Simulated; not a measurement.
Harmonic frequencies (cm⁻¹) at PBE0-D4/def2-TZVP from the program: 125, 168, 388, 462, 714, 730, 756, 859, 929, 956, 1133, 1221, 1525, 1780, 2264, 2267, 3000, 3079.

Each molecule was computed in one conformer, which needn't be the lowest.

Q: Which molecule is it?
A. `N=C(F)[SiH3]`
B. `N=C[SiH2]F`
C. `C=N[SiH2]F`
D. `F/C=[CH]/[AlH2]`

A: C.

Wall-clock times of runs on species here: PBE0-D4/def2-TZVP vibrational analysis (4 runs), 77 s to 2.6 min each. They ran on 2 threads of various Arm Neoverse processors. Shared hosts; development build.
